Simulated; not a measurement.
Saddle point of CH5BClN, closed shell (CH₅BClN ([CH3][B]([NH2])[Cl]) → BNHCl ([NH][B][Cl]) + CH₄; bonds formed: C2–H4; bonds broken: B1–C2, N3–H4), PBE0-D4/def2-TZVP structure:

B1  (-0.571, -0.463, -0.325)
C2  (0.545, 0.908, 0.116)
N3  (-0.255, -1.525, 0.408)
H4  (0.500, -0.279, 0.567)
Cl5  (-1.694, 0.073, -1.574)
H6  (0.980, 1.120, -0.858)
H7  (-0.186, 1.652, 0.422)
H8  (1.366, 0.949, 0.848)
H9  (-0.685, -2.436, 0.396)
(Å)

Energies are electronic, without zero-point energy. Barriers and step energies count from the start structure reached by relaxing down the imaginary mode; all methods use the PBE0-D4 structures, on which another method's saddle can fall below an end. Program: an electronic-structure code. Basis: def2-TZVPP, with def2-QZVPP for the basis limit. Cores are frozen in the correlated methods. B3LYP uses VWN-RPA correlation. Extrapolation: Hartree–Fock as exp(−7.88 √X), correlation as X^−2.97.

```json
{"method": "SPW92", "barrier (eV)": "3.179", "step energy (eV)": "2.115"}
{"method": "PBE-D4", "barrier (eV)": "3.301", "step energy (eV)": "1.798"}
{"method": "BLYP-D4", "barrier (eV)": "3.439", "step energy (eV)": "1.575"}
{"method": "r2SCAN-D4", "barrier (eV)": "3.497", "step energy (eV)": "1.875"}
{"method": "B97M-V", "barrier (eV)": "3.655", "step energy (eV)": "1.817"}
{"method": "PBE0-D4", "barrier (eV)": "3.559", "step energy (eV)": "1.954"}
{"method": "B3LYP-D4", "barrier (eV)": "?", "step energy (eV)": "1.723"}
{"method": "r2SCAN0-D4", "barrier (eV)": "3.667", "step energy (eV)": "1.984"}
{"method": "BHLYP-D4", "barrier (eV)": "3.941", "step energy (eV)": "1.888"}
{"method": "CAM-B3LYP-D4", "barrier (eV)": "?", "step energy (eV)": "1.817"}
{"method": "wB97X-V", "barrier (eV)": "3.730", "step energy (eV)": "1.917"}
{"method": "wB97M-V", "barrier (eV)": "3.656", "step energy (eV)": "1.850"}
{"method": "B2PLYP", "barrier (eV)": "3.654", "step energy (eV)": "1.703"}
{"method": "PBE-QIDH", "barrier (eV)": "3.691", "step energy (eV)": "1.974"}
{"method": "RPA on PBE", "barrier (eV)": "3.644", "step energy (eV)": "1.703"}
{"method": "HF", "barrier (eV)": "?", "step energy (eV)": "1.823"}
{"method": "MP2", "barrier (eV)": "3.592", "step energy (eV)": "1.768"}
{"method": "CCSD", "barrier (eV)": "3.823", "step energy (eV)": "1.810"}
{"method": "CCSD(T)", "barrier (eV)": "3.683", "step energy (eV)": "1.777"}
```

(1) Fill in the withheld barriers. (An estimate is asked for; the value comes from the calculation.)

No T1 diagnostic of these runs exceeds 0.013.

Results:

(1) By the calculation: B3LYP-D4 3.638; HF 4.397; CAM-B3LYP-D4 3.734 eV. Each is the energy of the saddle less that of the start structure, by the same method.

For comparison, the barrier by CCSD(T) at an estimated basis limit (MP2 extrapolated from triple and quadruple zeta, plus CCSD(T) − MP2 in triple zeta) is 3.674 eV.

Labels in which every atom is bracketed show which atoms are joined, not bond orders.

For scale, one of the runs: CCSD(T)/def2-TZVPP, 205 basis functions, launched by `dft run in.yaml --threads 4 --pin off --events-out ev --progress --plain --max-ram 9574MiB`. The run took 40 s on 4 CPU threads of an Arm Neoverse V1 (shared host), with 2.7 GiB of host memory at its peak.
